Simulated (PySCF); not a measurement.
# Quadrupole couplings in SMILES [CH3][Sn]([N]=C=O)([N]=C=O)[N]=C=O, C$_{4}$H$_{3}$N$_{3}$O$_{3}$Sn

Geometry:
| atom | x (Å) | y (Å) | z (Å) |
| --- | --- | --- | --- |
| Sn1 | 0.048 | 0.002 | 0.408 |
| C2 | 0.038 | -0.110 | 2.508 |
| H3 | -1.000 | -0.171 | 2.858 |
| H4 | 0.522 | 0.789 | 2.912 |
| H5 | 0.593 | -1.006 | 2.815 |
| N6 | 1.907 | 0.241 | -0.309 |
| C7 | 2.687 | 0.240 | -1.228 |
| O8 | 3.487 | 0.251 | -2.076 |
| N9 | -1.044 | 1.547 | -0.277 |
| C10 | -1.565 | 2.068 | -1.233 |
| O11 | -2.091 | 2.615 | -2.118 |
| N12 | -0.689 | -1.657 | -0.459 |
| C13 | -1.205 | -2.158 | -1.427 |
| O14 | -1.708 | -2.696 | -2.332 |

Method: field gradients with picture change at PBE0/pcSseg-1 (x2c-TZVPall-2c with s functions decontracted on Sn), 2c X2C, spin–orbit coupling included (SNSO), no solvent, Gaussian nuclear model, structure from PBE0-D3(BJ)/def2-SVP; PySCF integrals, density fitting.

Quadrupole moments (barn): 17O -0.02558, 14N 0.02044.

Q: Give Vzz, the asymmetry η and eQq/h.

A: 
```tsv
nucleus	atoms	Vzz (au)	η	eQq/h (MHz)
17O	O8/O11/O14	0.684	0.19	-4.11
14N	N6/N9/N12	0.493	0.17	2.37
```

Q: What do the heavy atoms' gradients become without picture change?

A: 
```
atoms  with picture change  without
  Sn1               -2.751   -3.043
```

Vzz in au. Without picture change the untransformed operator acts on decoupled orbitals, whose amplitude near the nucleus is too large.

Timing: the PySCF run behind this (14 atoms in its input) took 8.4 min of wall time on one thread of Arm Neoverse V1, with a peak memory of 2 GiB. The host was shared with other jobs.
